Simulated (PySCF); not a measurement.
Species: (difluoromethyl)benzene, C₇H₆F₂.
Z-matrix (Å and degrees, GFN2-xTB geometry), rows numbered from 1:
```
F 
C   1  1.3609
F   2  1.3597  1  105.55
C   2  1.5034  1  111.12  3   120.85
C   4  1.3894  2  119.31  1   -61.47
C   5  1.3831  4  119.86  2   179.40
C   6  1.3849  5  120.02  4    -0.03
C   7  1.3849  6  120.11  5     0.22
C   8  1.3839  7  120.13  6    -0.19
H   2  1.1011  1  107.50  3  -114.64
H   5  1.0794  4  119.41  2    -0.68
H   6  1.0794  5  119.79  4   179.98
H   7  1.0796  6  120.02  5  -179.76
H   8  1.0795  7  120.12  6   179.82
H   9  1.0802  4  120.00  2     0.66
```

NICS = −σ at a ghost point: NICS(0) at the centroid of the ring atoms, NICS(1) 1 Å to either side along the normal of their mean plane, zz for the tensor component along that normal. Level: GIAO PBE0/pcSseg-1 (PySCF, non-relativistic, gas phase) on the GFN2-xTB geometry, one conformer.

Ring bond lengths (Å), with Mayer bond orders in brackets: C4–C5 1.389 (1.36), C5–C6 1.383 (1.45), C6–C7 1.385 (1.42), C7–C8 1.385 (1.44), C8–C9 1.384 (1.43), C9–C4 1.388 (1.40).

Task: What do the NICS probes read (ppm)?

Result: 
```
             ring                                              type  NICS(0)  NICS(1), two faces  NICS(1)zz, two faces  rms pucker (Å)  centre to ring atoms, mean (Å)
C4–C5–C6–C7–C8–C9  6-membered carbocycle; formal bonds all aromatic     -8.8       -11.6 / -11.6         -29.2 / -29.3            0.00                            1.39
```

Task: What can be read from them?

Result: 
- C4–C5–C6–C7–C8–C9: mean NICS(1)zz -29.3 ppm, shielded. The ring is flat and has no four-coordinate atom; by the NICS criterion it is aromatic.

Task: And the bond-length index? Use HOMA with the parameters of Krygowski (1993).

Result: 
- C4–C5–C6–C7–C8–C9: HOMA 1.00 = 1 − EN − GEO, with mean bond length 1.386 Å, EN = α(Ropt − mean)² = 0.001 and GEO = α × variance = 0.001. The geometric and the magnetic index point the same way.

Task: List the ring angles and the Hirshfeld charges of the ring atoms.

Result: 
- C4–C5–C6–C7–C8–C9: C4 120.1° (-0.026 e), C5 119.9° (-0.043 e), C6 120.0° (-0.041 e), C7 120.1° (-0.040 e), C8 120.1° (-0.045 e), C9 119.8° (-0.045 e); sum 720.0° against 720° for a flat convex ring.

Task: What are the shieldings of the ring atoms and their hydrogens in the same run (means over atoms taken as equivalent)?

Result: 
| atoms | environment | σ isotropic (ppm) | principal values of the symmetric part, first atom (ppm) |
| --- | --- | --- | --- |
| C4 | substituted aromatic carbon | 44.5 | -50.6, 16.6, 167.5 |
| C5 (×2) | aromatic CH carbon | 53.9 | -54.7, 30.7, 184.3 |
| C6 (×2) | aromatic CH carbon | 52.7 | -59.0, 34.9, 179.9 |
| C7 | aromatic CH carbon | 50.4 | -61.0, 33.5, 178.8 |
| H11 (×2) | aromatic hydrogen | 23.79 | 19.5, 22.2, 28.7 |
| H12 (×2) | aromatic hydrogen | 23.91 | 20.4, 24.2, 26.9 |
| H13 | aromatic hydrogen | 23.90 | 20.6, 24.4, 26.7 |

Timing: the PBE0/pcSseg-1 NMR shielding run behind this (15 atoms in its input) took 25 s of wall time on one thread (processor not recorded).
